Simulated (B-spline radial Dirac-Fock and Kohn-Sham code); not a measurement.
K-line shifts caused by a second vacancy in Lr

System: atomic lawrencium, [Rn] 5f13 7s2 7p2 (not the ground configuration).

The run's input, task.json:

```json
{"items": [{
  "Z": 103,
  "q": 0,
  "cfg": [[1, 0, 2], [2, 0, 2], [2, 1, 6], [3, 0, 2], [3, 1, 6], [3, 2, 10], [4, 0, 2], [4, 1, 6], [4, 2, 10], [4, 3, 14], [5, 0, 2], [5, 1, 6], [5, 2, 10], [5, 3, 13], [6, 0, 2], [6, 1, 6], [7, 0, 2], [7, 1, 2]],
  "A": 266,
  "rrms": 5.9465,
  "do": ["binding", "quiet", "double"]
}]}
```

Run with: `python xray_run.py task.json out`

Calculated with a radial B-spline solver, using ΔSCF Dirac-Fock with Breit, self-energy and vacuum polarisation, finite nucleus, configuration average. Each two-hole energy is an average over J within one jj subconfiguration, not an observable level; in light atoms, where LS coupling holds, the j-resolved values are not observed lines, and for a K spectator the Kα1 hypersatellite is nearly forbidden. The model has no electron correlation.

Lines without a spectator: Kα2 (K-L2) 123853.8 eV, Kα1 (K-L3) 130598.6 eV, Kβ3 (K-M2) 145474.6 eV, Kβ1 (K-M3) 147085.8 eV. Shifts in eV with one spectator hole (a dash: not computed, or left out as unreliable):

```
spectator hole      Kα2      Kα1      Kβ3      Kβ1
        K (1s)  +1739.2  +2029.7  +2304.6  +2375.3
    L2 (2p1/2)   +264.9   +408.3        –   +657.6
    L3 (2p3/2)   +117.7   +159.1   +348.4        –
    M2 (3p1/2)        –    +73.5   +114.8   +139.2
    M3 (3p3/2)   +21.42        –    +68.5    +74.9
    M4 (3d3/2)    +5.17    +4.45        –        –
    M5 (3d5/2)    -1.35    +5.64        –        –
```
